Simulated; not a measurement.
All-electron atom: the neodymium ion Nd3+ in [Kr] 4d10 4f3.25 5s2 5p5.75 (fractional occupations, a model configuration).

Calculated with a radial shooting solver on a logarithmic mesh with Libxc functionals: scalar-relativistic Kohn-Sham, PBE, spin-polarised, spherical densities, point nucleus; open shells are filled with parallel spins first (spin-orbit coupling, left out, can overturn this in heavy ions).

Energy parts (eV):
| part | energy |
|---|---|
| total | -261840.60 |
| kinetic | 278703.11 |
| electron-nucleus | -634322.42 |
| Hartree | 99801.47 |
| exchange-correlation | -6022.76 |

Orbitals (lengths in bohr, moments of r in powers of bohr; r(90%) holds 90 % of the orbital's charge):
orbital  occ.  eigenvalue (eV)  r(90%)      <r>
1s up       1        -43432.72  0.0426  0.02363
1s down     1        -43432.71  0.0426  0.02363
2s up       1        -7049.470   0.156   0.1010
2s down     1        -7049.453   0.156   0.1010
2p up       3        -6304.533   0.145  0.08880
2p down     3        -6304.514   0.145  0.08880
3s up       1        -1553.204   0.391   0.2664
3s down     1        -1552.233   0.391   0.2663
3p up       3        -1318.311   0.396   0.2646
3p down     3        -1317.342   0.396   0.2644
3d up       5        -992.4603   0.378   0.2418
3d down     5        -991.7087   0.377   0.2417
4s up       1        -333.4867   0.871   0.6068
4s down     1        -330.8749   0.871   0.6066
4p up       3        -256.4760   0.934   0.6422
4p down     3        -253.8497   0.933   0.6420
4d up       5        -146.9902    1.06   0.7044
4d down     5        -144.3457    1.06   0.7044
4f up    3.25         -30.8401    1.67   0.9781
4f down     0         -28.4211    1.72    1.001
5s up       1         -67.7864    2.05    1.435
5s down     1         -66.0272    2.07    1.447
5p up       3         -48.3468    2.38    1.642
5p down  2.75         -46.9488    2.41    1.662
5d up       0         -24.3197    3.37    2.261
5d down     0         -23.5586    3.44    2.305
6s up       0         -21.4491    4.60    3.266
6s down     0         -21.0568    4.65    3.299
6p up       0         -16.5768    5.37    3.804

The highest occupied level is 4f up at -30.840 eV. Summed over all electrons, <r^2> = 37.14 bohr^2, which gives a Langevin (diamagnetic) susceptibility term of -29.4 x 10^-6 cm^3/mol.

The calculation behind this took 0.38 s on one thread (processor not recorded).
